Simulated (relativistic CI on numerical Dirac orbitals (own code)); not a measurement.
Level scheme of Lv⁷⁰⁺

Method of calculation: Dirac-Coulomb-Breit CI, orbitals from a KLI potential per configuration, a model potential for QED, unscaled Slater integrals (own radial code, finite nucleus).

Configurations in the expansion (outside the closed core [Ar] 3d10): 4s²4p⁶4d¹⁰, 4s²4p⁶4d⁹4f, 4s²4p⁵4d¹⁰4f, 4s²4p⁶4d⁹5s, 4s4p⁶4d¹⁰4f, 4s²4p⁶4d⁹5p, 4s²4p⁶4d⁹5d, 4s²4p⁵4d¹⁰5s, 4s²4p⁶4d⁹5f, 4s²4p⁶4d⁹5g, 4s²4p⁵4d¹⁰5p, 4s²4p⁶4d⁹6s, 4s²4p⁵4d¹⁰5d, 4s²4p⁶4d⁹6p, 4s4p⁶4d¹⁰5s, 4s²4p⁵4d¹⁰5f, 4s²4p⁶4d⁹6d, 4p⁶4d¹⁰4f², 4p⁶4d⁹4f³, 4p⁵4d¹⁰4f³, 4p⁶4d⁹4f²5s, 4p⁶4d⁹4f²5p, 4p⁶4d⁹4f²5d. Double excitations out of closed p, d and f shells are left out; levels of such configurations are missing from the list, as are those of other unlisted configurations, and high levels can miss mixing partners. These lack a partner that the ground configuration has and come out too high: 4s²4p⁵4d¹⁰5s, 4s²4p⁶4d⁹5f, 4s²4p⁶4d⁹5g, 4s²4p⁵4d¹⁰5p, 4s²4p⁶4d⁹6s.

| No. | Configuration | Term | J | E (eV) | % | Next component (%) |
| --- | --- | --- | --- | --- | --- | --- |
| 1 | 4s²4p⁶4d¹⁰ | ¹S | 0 | 0.00 | 100 |  |
| 2 | 4s²4p⁶4d⁹4f | ³P° | 0 | 396.43 | 100 |  |
| 3 | 4s²4p⁶4d⁹4f | ³P° | 1 | 404.05 | 64 | 35 ³D° |
| 4 | 4s²4p⁶4d⁹4f | ³H° | 5 | 409.30 | 53 | 42 ¹H° |
| 5 | 4s²4p⁶4d⁹4f | ³D° | 2 | 411.67 | 52 | 29 ³F° |
| 6 | 4s²4p⁶4d⁹4f | ³F° | 3 | 416.78 | 54 | 19 ³G° |
| 7 | 4s²4p⁶4d⁹4f | ³G° | 4 | 417.70 | 51 | 27 ¹G° |
| 8 | 4s²4p⁶4d⁹4f | ³H° | 6 | 462.48 | 100 |  |
| 9 | 4s²4p⁶4d⁹4f | ¹D° | 2 | 464.90 | 51 | 32 ³P° |
| 10 | 4s²4p⁶4d⁹4f | ³F° | 4 | 472.54 | 66 | 31 ¹G° |
| 11 | 4s²4p⁶4d⁹4f | ³G° | 5 | 475.76 | 82 | 17 ¹H° |
| 12 | 4s²4p⁶4d⁹4f | ³D° | 3 | 477.03 | 48 | 43 ¹F° |
| 13 | 4s²4p⁶4d⁹4f | ³D° | 1 | 499.33 | 45 | 28 ³P° |
| 14 | 4s²4p⁶4d⁹4f | ³H° | 4 | 585.79 | 83 | 15 ¹G° |
| 15 | 4s²4p⁶4d⁹4f | ³F° | 2 | 590.44 | 53 | 37 ¹D° |
| 16 | 4s²4p⁶4d⁹4f | ³G° | 3 | 600.13 | 69 | 27 ¹F° |
| 17 | 4s²4p⁶4d⁹4f | ³P° | 2 | 639.60 | 49 | 39 ³D° |
| 18 | 4s²4p⁶4d⁹4f | ¹P° | 1 | 640.66 | 74 | 19 ³D° |
| 19 | 4s²4p⁶4d⁹4f | ³H° | 5 | 645.58 | 46 | 41 ¹H° |
| 20 | 4s²4p⁶4d⁹4f | ³F° | 3 | 651.45 | 42 | 36 ³D° |
| 21 | 4s²4p⁶4d⁹4f | ³G° | 4 | 653.49 | 47 | 27 ¹G° |
| 22 | 4s²4p⁵4d¹⁰4f | ³D | 1 | 965.37 | 100 |  |
| 23 | 4s²4p⁵4d¹⁰4f | ³G | 4 | 974.15 | 54 | 42 ¹G |
| 24 | 4s²4p⁵4d¹⁰4f | ³D | 2 | 976.17 | 51 | 45 ³F |
| 25 | 4s²4p⁵4d¹⁰4f | ³F | 3 | 980.46 | 51 | 23 ³G |
| 26 | 4s²4p⁵4d¹⁰4f | ³G | 5 | 1026.98 | 100 |  |
| 27 | 4s²4p⁵4d¹⁰4f | ¹F | 3 | 1033.33 | 44 | 41 ³D |
| 28 | 4s²4p⁵4d¹⁰4f | ³F | 4 | 1039.56 | 71 | 25 ¹G |
| 29 | 4s²4p⁵4d¹⁰4f | ¹D | 2 | 1040.63 | 62 | 27 ³D |
| 30 | 4s²4p⁶4d⁹5s | ³D | 3 | 1314.03 | 100 |  |
| 31 | 4s²4p⁶4d⁹5s | ¹D | 2 | 1316.64 | 59 | 41 ³D |
| 32 | 4s²4p⁶4d⁹5p | ³P° | 2 | 1433.82 | 49 | 35 ³D° |
| 33 | 4s²4p⁶4d⁹5p | ³F° | 3 | 1435.36 | 45 | 33 ¹F° |
| 34 | 4s²4p⁶4d⁹5s | ³D | 1 | 1493.69 | 100 |  |
| 35 | 4s²4p⁶4d⁹5s | ³D | 2 | 1495.33 | 59 | 41 ¹D |
| 36 | 4s²4p⁶4d⁹5p | ³F° | 2 | 1613.61 | 75 | 19 ¹D° |
| 37 | 4s²4p⁶4d⁹5p | ³D° | 1 | 1618.18 | 50 | 33 ¹P° |
| 38 | 4s²4p⁵4d¹⁰5s | ³P° | 2 | 1871.12 | 81 | 9 4s²4p⁶4d⁹5p ¹D° |
| 39 | 4s²4p⁵4d¹⁰5s | ¹P° | 1 | 1872.73 | 49 | 25 ³P° |
| 40 | 4s²4p⁶4d⁹5p | ³F° | 4 | 1892.08 | 100 |  |
| 41 | 4s²4p⁶4d⁹5p | ³D° | 3 | 1897.99 | 71 | 27 ¹F° |
| 42 | 4s²4p⁶4d⁹5p | ¹D° | 2 | 1900.17 | 38 | 34 ³P° |
| 43 | 4s²4p⁶4d⁹5p | ¹P° | 1 | 1903.57 | 45 | 22 ³P° |
| 44 | 4s²4p⁵4d¹⁰5p | ³P | 1 | 1991.89 | 47 | 29 ³S |
| 45 | 4s²4p⁵4d¹⁰5p | ³D | 2 | 1996.53 | 49 | 33 ¹D |
| 46 | 4s²4p⁵4d¹⁰4f | ³G | 3 | 2052.31 | 73 | 19 ¹F |
| 47 | 4s²4p⁵4d¹⁰4f | ³F | 2 | 2065.25 | 44 | 34 ¹D |
| 48 | 4s²4p⁶4d⁹5p | ³P° | 0 | 2068.30 | 100 |  |
| 49 | 4s²4p⁶4d⁹5d | ³G | 4 | 2069.89 | 51 | 40 ¹G |
| 50 | 4s²4p⁶4d⁹5d | ³P | 1 | 2070.81 | 46 | 33 ³S |
| 51 | 4s²4p⁶4d⁹5p | ³P° | 1 | 2073.41 | 51 | 41 ³D° |
| 52 | 4s²4p⁶4d⁹5p | ³F° | 3 | 2073.54 | 53 | 40 ¹F° |
| 53 | 4s²4p⁶4d⁹5d | ³D | 2 | 2073.76 | 49 | 26 ³P |
| 54 | 4s²4p⁶4d⁹5d | ³F | 3 | 2074.16 | 49 | 23 ¹F |
| 55 | 4s²4p⁶4d⁹5p | ³D° | 2 | 2076.95 | 53 | 20 ¹D° |
| 56 | 4s²4p⁵4d¹⁰4f | ³D | 3 | 2109.84 | 53 | 30 ³F |
| 57 | 4s²4p⁵4d¹⁰4f | ³G | 4 | 2113.49 | 41 | 33 ¹G |
| 58 | 4s²4p⁶4d⁹5d | ¹P | 1 | 2145.79 | 56 | 27 ³S |
| 59 | 4s²4p⁶4d⁹5d | ³G | 5 | 2147.87 | 100 |  |
| 60 | 4s²4p⁶4d⁹5d | ³D | 3 | 2152.01 | 61 | 36 ¹F |
| 61 | 4s²4p⁶4d⁹5d | ¹D | 2 | 2152.56 | 48 | 44 ³P |
| 62 | 4s²4p⁶4d⁹5d | ³F | 4 | 2154.01 | 80 | 20 ¹G |
| 63 | 4s²4p⁶4d⁹5d | ³P | 0 | 2174.39 | 66 | 33 ¹S |
| 64 | 4s²4p⁶4d⁹5d | ³D | 1 | 2249.26 | 54 | 37 ¹P |
| 65 | 4s²4p⁶4d⁹5d | ³G | 3 | 2249.35 | 82 | 16 ¹F |
| 66 | 4s²4p⁶4d⁹5d | ³F | 2 | 2255.16 | 66 | 29 ¹D |
| 67 | 4s²4p⁶4d⁹5d | ¹S | 0 | 2278.21 | 66 | 33 ³P |
| 68 | 4s4p⁶4d¹⁰4f | ³F° | 2 | 2305.90 | 100 |  |
| 69 | 4s4p⁶4d¹⁰4f | ³F° | 3 | 2310.12 | 67 | 33 ¹F° |
| 70 | 4s²4p⁶4d⁹5d | ³P | 1 | 2326.01 | 51 | 29 ³S |

Energies count from the lowest computed level; ° marks odd parity.

The mean weight of the leading LS term, summed over parents, in these 70 levels is 63 %, and that of the leading jj configuration (from the same eigenvectors) 98 %, so jj coupling describes them better and the LS labels are nominal.

At this charge energies of transitions that change n are usually good to better than 1 %, and those within a shell (Δn = 0) to a few per cent.

LS names give the leading component of a level, which can be under half, so a name can repeat, a term be missing and a line seem to break the LS rules.

The calculation behind this took 2.7 s on one thread of Intel Xeon 6975P-C (Granite Rapids). The host was shared with other jobs.
